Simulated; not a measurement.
Mean bond length (Å) of eight silicon and germanium compounds: PBE-D3(BJ) beside PBE0-D3(BJ), computed with an electronic-structure code for isolated molecules in the bases named; differences from unrounded values. The eight are the first of their class met in an unordered collection, after screening for sound electronic states; none was chosen by its value. Each level has its own optimised geometry.

```csv
molecule,basis,PBE0-D3(BJ),PBE-D3(BJ),difference
"ClH6NSi3, SMILES [SiH]1([SiH2]N[SiH2]1)Cl",def2-SVP,1.709,1.721,0.012
"CH₅FO₂Si₂, SMILES [SiH2]1[Si@@H](F)OCO1",def2-SVP,1.526,[?],[?]
"C3H7ClOSi, SMILES O=CCC[SiH2]Cl",def2-SVP,1.394,1.404,0.010
"1,3-azasiletidine (C2H7NSi), SMILES C1NC[SiH2]1",def2-SVP,1.379,[?],[?]
"trifluorosilylmethanol (CH₃F₃OSi), SMILES OC[Si](F)(F)F",def2-SVP,1.407,1.421,0.014
"CH7F2NSi2, SMILES N[Si@H](F)C[SiH2]F",def2-SVP,1.451,1.463,0.012
"CH8FNSi2, SMILES N[C@H]([SiH3])[SiH2]F",def2-SVP,1.456,[?],[?]
"C₂H₆FNOSi, SMILES N[SiH2]O/C=C/F",def2-SVP,1.328,1.340,0.012
```

Complete the blanks. (The exact figures need the calculation; the answer reports its results.)


- 1,3-azasiletidine (C2H7NSi), SMILES C1NC[SiH2]1, PBE-D3(BJ): 1.390
- 1,3-azasiletidine (C2H7NSi), SMILES C1NC[SiH2]1, difference: 0.011
- CH8FNSi2, SMILES N[C@H]([SiH3])[SiH2]F, PBE-D3(BJ): 1.467
- CH8FNSi2, SMILES N[C@H]([SiH3])[SiH2]F, difference: 0.011
- CH₅FO₂Si₂, SMILES [SiH2]1[Si@@H](F)OCO1, PBE-D3(BJ): 1.539
- CH₅FO₂Si₂, SMILES [SiH2]1[Si@@H](F)OCO1, difference: 0.014

PBE-D3(BJ) lies below PBE0-D3(BJ) in 0 and above it in 8 of the eight; the mean signed difference is 0.012 and the largest 0.014 Å.
